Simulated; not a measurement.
Reactions of CH3FGeO (`[F][GeH]1[CH2][O]1`).

Program: an electronic-structure code. Geometries: PBE0-D4/def2-TZVP. ΔE: electronic, gas phase. CCSD(T)/CBS adds triple-zeta CCSD(T) − MP2 to the extrapolated MP2 energy (def2 sets, frozen cores). This one scheme is used for every species. DFT in def2-TZVPP. def2 core potentials past Kr. For Ga, Ge, W outer-core shells are correlated without core-valence functions, which leaves a few kJ/mol of doubt a bond. Scalar relativity is left out up to krypton. One conformer a species, not always the lowest.

| reaction | CCSD(T)/CBS(def2) (kJ/mol) |
| --- | --- |
| `[F][GeH]1[CH2][O]1` + `ClCCCl` → `[Cl][GeH]1[CH2][O]1` + `FCCCl` | 7 |
| `[F][GeH]1[CH2][O]1` + `F[SiH2]NC[SiH3]` → `[SiH3][GeH]1[CH2][O]1` + `FCN[SiH2]F` | 55 |
| `[F][GeH]1[CH2][O]1` + `[O]=[W]([OH])([F])([Cl])[Cl]` → `[OH][GeH]1[CH2][O]1` + `[O]=[W]([F])([F])([Cl])[Cl]` | 4 |
| `[F][GeH]1[CH2][O]1` + `[OH][Ga]([OH])[CH2]F` → `F[CH2][GeH]1[CH2][O]1` + `[OH][Ga]([OH])[F]` | ? |
| `[F][GeH]1[CH2][O]1` + `B[Si](C)(F)Cl` → `[BH2][GeH]1[CH2][O]1` + `C[Si](F)(F)Cl` | ? |
| `[F][GeH]1[CH2][O]1` + SiH₄ → `[SiH3][GeH]1[CH2][O]1` + H–F | 20 |
| `[F][GeH]1[CH2][O]1` + `C=NB(F)F` → `C=[N][GeH]1[CH2][O]1` + `FB(F)F` | -35 |

Fill in the missing values. (An estimate is asked.)

The program gave: `[F][GeH]1[CH2][O]1` + `[OH][Ga]([OH])[CH2]F` → `F[CH2][GeH]1[CH2][O]1` + `[OH][Ga]([OH])[F]`: -21.8 kJ/mol; `[F][GeH]1[CH2][O]1` + `B[Si](C)(F)Cl` → `[BH2][GeH]1[CH2][O]1` + `C[Si](F)(F)Cl`: -146.5 kJ/mol.

Largest T1 diagnostic: 0.021, for `[O]=[W]([OH])([F])([Cl])[Cl]`.

Wall times of runs on species here (2 to 13 atoms): PBE0-D4/def2-TZVPP single point (21 runs), 0.15 to 5.5 s each; PBE0-D4/def2-TZVP vibrational analysis (13 runs), 1.2 s to 3 min each. They ran on 2 to 4 threads of various AMD EPYC, Arm Neoverse and Intel Xeon processors (where recorded). Some hosts were shared, and the program was a development build.
